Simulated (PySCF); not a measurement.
A GIAO shielding run with PySCF (density fitting, non-relativistic, gas phase) on SMILES [SiH2](N[Si@H](C=C)F)CF, C3H9F2NSi2:

```
$ OMP_NUM_THREADS=1 python probes_run.py task.json out

{"job": {"kind": "nmr", "xc": "PBE0", "basis": "pcSseg-1"}, "charge": 0, "multiplicity": 1}
C      3.544601    -0.844573    -0.136588
C      2.435030    -0.247784    -0.545516
Si     1.231330     0.626835     0.596846
F      1.459328     0.118451     2.111446
N     -0.386457     0.201040     0.167613
Si    -1.784828     0.168977     1.179651
C     -3.267199     0.110728    -0.034332
F     -3.053382    -0.847700    -1.009721
H      3.817849    -0.867845     0.905378
H      4.222829    -1.339845    -0.814762
H      2.211009    -0.251862    -1.605424
H      1.402903     2.069926     0.701516
H     -0.516405    -0.173626    -0.759022
H     -1.875063     1.412296     1.945244
H     -1.826259    -1.014693     2.041516
H     -3.422471     1.051518    -0.566670
H     -4.199813    -0.159814     0.462375
```

Hardware: 1 thread of an Arm Neoverse N1, shared host. The job also computes population analyses, field gradients.

(1) How large is the calculation?

(2) How long does it take, and how much memory does it need?

## Answers

(1) 80 electrons, 195 basis functions and 1055 auxiliary functions.

(2) 57 s of wall time, with 13 SCF cycles and 5 response iterations; peak memory 0.85 GiB. Times on a shared host scatter by some tens of per cent.
